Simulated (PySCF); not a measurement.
# Electron correlation in No⁶⁹⁺ (nobelium, charge +69)

[Ar] 3d10 4s2 4p3, high-spin 4S determinant. All numbers are calculated (PySCF 2.14, scalar relativity by spin-free X2C-1e, in an uncontracted even-tempered set (17 s from 12 bohr⁻², ratio 2.5; 14 p from 16 bohr⁻², ratio 2.5; 7 d from 29 bohr⁻², ratio 2.5; 4 f from 75 bohr⁻², ratio 2.7; 4 g from 110 bohr⁻², ratio 2.7)). Frozen: [Ne]; 23 electrons correlated; the 26 highest virtual orbitals of each spin left out.

MP2 pair energies summed by pair of shells (mhartree):

| pair | energy | share (%) |
| --- | --- | --- |
| 3d-3d | -423.81 | 36.6 |
| 3p-3d | -211.64 | 18.3 |
| 3d-4p | -110.84 | 9.6 |
| 3d-4s | -81.78 | 7.1 |
| 4s-4p | -79.00 | 6.8 |
| 3p-3p | -60.75 | 5.2 |
| 3s-3d | -45.38 | 3.9 |
| 4p-4p | -33.92 | 2.9 |
| 3p-4p | -30.94 | 2.7 |
| 3p-4s | -27.78 | 2.4 |
| 3s-3p | -27.00 | 2.3 |
| 4s-4s | -10.17 | 0.9 |
| 3s-4p | -5.47 | 0.5 |
| 3s-3s | -4.71 | 0.4 |
| 3s-4s | -4.03 | 0.3 |

Total MP2 correlation energy: -1157.2 mhartree.

At this charge the one-electron X2C treatment keeps the bare 1/r₁₂, with no two-electron picture change or Breit term. The effect here is smaller than on the frozen 1s shell; and a scalar Hamiltonian misses the large spin-orbit splitting of the p shells, which matters for ns² → np² pairs.

Spin-orbit coupling is strong in this species, so the high-spin LS determinant is a model state.
